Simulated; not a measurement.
Reactions of `N[Si](F)(Cl)Br`.

Computed with an electronic-structure code on PBE0-D4/def2-TZVP structures; ΔE is electronic, products minus reactants. CCSD(T)/CBS is the MP2 limit (def2-TZVPP, def2-QZVPP) plus CCSD(T) − MP2 in def2-TZVPP, frozen cores. def2 core potentials past Kr. For Br, Ga, Sb outer-core shells are correlated without core-valence functions, which leaves a few kJ/mol of doubt a bond. Scalar relativity is left out up to krypton. One conformer a species, not always the lowest.

(1) Order these by ΔE at CCSD(T)/CBS, lowest first. (Best estimate.)
A. `N[Si](F)(Cl)Br` + `C[O][GaH][OH]` → `N[SiH](F)Br` + `C[O][Ga]([OH])[Cl]`
B. `N[Si](F)(Cl)Br` + `CC(C)N` → `C[Si](F)(Cl)Br` + `CC(N)N`
C. `N[Si](F)(Cl)Br` + `C[SiH2][SiH](O)O` → `O[Si](F)(Cl)Br` + `C[SiH2][SiH](N)O`
D. `N[Si](F)(Cl)Br` + `[OH][SbH][SiH3]` → `N[Si](F)([SiH3])Cl` + `[OH][SbH][Br]`

Largest T1 diagnostic: 0.015, for `C[O][GaH][OH]`.

Answers

(1) A (-0.12 eV), C (+0.02 eV), D (+0.30 eV), B (+0.76 eV).

Wall-clock times of runs on species here: PBE0-D4/def2-TZVP vibrational analysis (10 runs), 70 s to 3.5 min each. They ran on 2 to 4 threads of various AMD EPYC, Arm Neoverse and Intel Xeon processors (where recorded), plus one NVIDIA H100 GPU for one of the runs. Some shared hosts and GPUs; development build.
